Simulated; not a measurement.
Reactions of C$_{2}$H$_{9}$FSi$_{2}$, SMILES `CC[SiH2][SiH2]F`.

Gas-phase electronic energies from the program, PBE0-D4/def2-TZVP geometries. CCSD(T)/CBS is the MP2 limit (def2-TZVPP, def2-QZVPP) plus CCSD(T) − MP2 in def2-TZVPP, frozen cores. This one scheme is used for every species. DFT in def2-TZVPP. Triplets are unrestricted, without spin–orbit coupling. def2 core potentials past Kr. For Te outer-core shells are correlated without core-valence functions, which leaves a few kJ/mol of doubt a bond. Each species was taken in one conformer, which may not be the lowest.

```tsv
reaction	CCSD(T)/CBS(def2) (kJ/mol)
`CC[SiH2][SiH2]F` → `C[SiH2][SiH2]F` + `[CH2]` (triplet)	425
`CC[SiH2][SiH2]F` + H₂ → `C[SiH2][SiH2]F` + CH₄	-78
`CC[SiH2][SiH2]F` + silanol → `CC[SiH2]O[SiH3]` + `F[SiH3]`	-120
`CC[SiH2][SiH2]F` → `F[SiH3]` + `CC[SiH]`	?
`CC[SiH2][SiH2]F` + H₂S → `F[SiH2][SiH2]S` + ethane	-65
`CC[SiH2][SiH2]F` → `C[SiH](C)[SiH2]F`	?
`CC[SiH2][SiH2]F` → `CC[SiH](F)[SiH3]`	?
`CC[SiH2][SiH2]F` + H₂O → `CC[SiH2]O` + `F[SiH3]`	-96
`CC[SiH2][SiH2]F` + H₂ → `F[SiH2][SiH3]` + ethane	-30
`CC[SiH2][SiH2]F` + H₂Te → `CC[SiH2][TeH]` + `F[SiH3]`	-77
```

Fill in the missing values. (Estimate.)

The calculation gave: `CC[SiH2][SiH2]F` → `F[SiH3]` + `CC[SiH]`: +227.1 kJ/mol; `CC[SiH2][SiH2]F` → `C[SiH](C)[SiH2]F`: -51.6 kJ/mol; `CC[SiH2][SiH2]F` → `CC[SiH](F)[SiH3]`: -10.1 kJ/mol.

Largest T1 diagnostic: 0.012, for `F[SiH2][SiH3]`.

Wall-clock times of runs on species here (2 to 15 atoms): PBE0-D4/def2-TZVPP single point (19 runs), 0.05 to 7.5 s each on 2 to 4 threads, plus one NVIDIA H100 GPU for one of the runs; PBE0-D4/def2-TZVP vibrational analysis (16 runs), 0.15 s to 6.3 min each on 2 to 4 threads. They ran on various AMD EPYC, Arm Neoverse and Intel Xeon processors (where recorded). Some hosts and some GPUs were shared, so the times are rough. The program was a development build.
